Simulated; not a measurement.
All-electron atom: the fluorine ion F3+ in 1s1 2s2 2p3 (not the ground configuration). All-electron calculation, non-relativistic Kohn-Sham, HCTH/407, spin-polarised, spherical densities, point nucleus; open shells are filled with parallel spins first. Program: a radial shooting solver on a logarithmic mesh with Libxc functionals.

Local quantities along the radius. ELF = 1/(1 + alpha^2) is the electron localisation function; alpha = (tau - tau_W)/tau_unif compares the Pauli kinetic energy density with that of the uniform gas (summed over spins).

r (bohr)    ELF    alpha
0.00914   1.000  0.01161
0.01116   1.000  0.01219
0.01363   1.000  0.01294
0.01665   1.000  0.01393
0.02034   1.000  0.01524
0.02484   1.000  0.01701
0.03035   1.000  0.01947
0.03706   0.999  0.02298
0.04527   0.999  0.02814
0.05529   0.999  0.03609
0.06753   0.998  0.04892
0.08249   0.995  0.07089
0.1007    0.988   0.1111
0.1231    0.965   0.1901
0.1503    0.889   0.3538
0.1836    0.676   0.6917
0.2242    0.382    1.271
0.2739    0.240    1.778
0.3345    0.287    1.577
0.4086    0.509   0.9828
0.499     0.744   0.5863
0.6095    0.858   0.4074
0.7444    0.895   0.3426
0.9093    0.894   0.3449
1.111     0.852   0.4163
1.356     0.729   0.6090
1.657     0.456    1.093
2.024     0.137    2.511
2.472     0.016    7.868
3.019     0.001    35.29

On this mesh the ELF has minima near r = 0.27 bohr, which separate the shells, and maxima near 0.83 (0.90).

Cost: the run behind this took 0.12 s on one thread of Arm Neoverse N1. The host was shared, so the time is rough.
